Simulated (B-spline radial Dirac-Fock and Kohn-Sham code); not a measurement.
# Magnetic form factor of the 5d shell of Th¹⁹⁺

System: the Th¹⁹⁺ ion in the configuration [Xe] 4f14 5d3.

Input file task.json (cfg lists n, l and occupation; rrms is the nuclear radius in fm):

```json
{"items": [{
  "Z": 90,
  "q": 19,
  "cfg": [[1, 0, 2], [2, 0, 2], [2, 1, 6], [3, 0, 2], [3, 1, 6], [3, 2, 10], [4, 0, 2], [4, 1, 6], [4, 2, 10], [4, 3, 14], [5, 0, 2], [5, 1, 6], [5, 2, 3]],
  "A": 232,
  "rrms": 5.7848,
  "do": ["scatter"],
  "s": [0.0, 0.06, 0.08, 0.1, 0.12, 0.15, 0.19, 0.24, 0.3, 0.38, 0.47, 0.59, 0.74, 0.93, 1.16, 1.46, 1.83, 2.29, 2.87, 3.6, 4.51, 5.65, 7.08],
  "pz": [0, 0.1, 0.2, 0.3, 0.4, 0.5, 0.6, 0.8, 1.0, 1.2, 1.4, 1.6, 1.8, 2.0, 2.5, 3.0, 4.0, 5.0, 7.0, 10.0, 15.0, 20.0, 30.0, 40.0, 60.0, 100.0],
  "hv_scatter": [1000, 2000, 8047.8, 17479.3, 30000, 100000, 500000, 1000000]
}]}
```

Launch: `python xray_run.py task.json out`

The computed values come from an atomic code on a B-spline grid: Dirac-Fock densities. ⟨j_K⟩ is the integral of the 5d radial density with the spherical Bessel function j_K(4πsr), s = sin θ/λ.

| s (Å⁻¹) | ⟨j0⟩ | ⟨j2⟩ | ⟨j4⟩ |
| --- | --- | --- | --- |
| 0 | 1.0000 | 0.0000 | 0.0000 |
| 0.06 | 0.9799 | 0.0080 | 0.0000 |
| 0.08 | 0.9645 | 0.0141 | 0.0001 |
| 0.1 | 0.9450 | 0.0218 | 0.0002 |
| 0.12 | 0.9216 | 0.0309 | 0.0003 |
| 0.15 | 0.8798 | 0.0470 | 0.0008 |
| 0.19 | 0.8132 | 0.0720 | 0.0020 |
| 0.24 | 0.7164 | 0.1068 | 0.0048 |
| 0.3 | 0.5884 | 0.1495 | 0.0107 |
| 0.38 | 0.4145 | 0.1995 | 0.0237 |
| 0.47 | 0.2389 | 0.2355 | 0.0452 |
| 0.59 | 0.0691 | 0.2403 | 0.0802 |
| 0.74 | -0.0273 | 0.1877 | 0.1187 |
| 0.93 | -0.0231 | 0.0878 | 0.1341 |
| 1.16 | 0.0305 | 0.0060 | 0.1005 |
| 1.46 | 0.0496 | -0.0082 | 0.0338 |

Radial moments of the shell: ⟨r²⟩ = 0.7640, ⟨r⁴⟩ = 0.8189, ⟨r⁶⟩ = 1.139 in powers of bohr.
